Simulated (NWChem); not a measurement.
Molecule: AlH$_{5}$SO; SMILES of its parts S.[AlH2][OH]

```xyz
8

Al     0.7468    -0.8839    -0.0310
H      1.1405    -1.1441    -1.5550
H      1.8306    -0.7947     1.1315
O     -0.8674    -1.2807     0.4738
H     -1.4498    -1.8317    -0.0520
S      0.1295     1.6723    -0.0551
H     -1.0699     1.1806     0.3403
H      0.5330     1.8950     1.2153
```
Atoms are numbered in this order, from 1.

Program: NWChem. Pople sets run with spherical d functions. Geometry: optimised at PBE0/def2-SVP. Atomic charges in e: unrestrained fits to the electrostatic potential beside Mulliken populations; buried atoms are poorly determined by the fit.

For level Hartree-Fock/6-31G*:

| Item | Value |
|---|---|
| ESP Al1 | 0.98 |
| Mulliken Al1 | 0.84 |
| ESP O4 | -0.91 |
| Mulliken O4 | -0.99 |
| Mulliken S6 | -0.25 |

### Question
Estimate the same quantities for level B3LYP/def2-SVP.

### Answer
| Quantity | Result |
|---|---|
| ESP Al1 | 0.83 |
| Mulliken Al1 | 0.56 |
| ESP O4 | -0.79 |
| Mulliken O4 | -0.49 |
| Mulliken S6 | -0.04 |
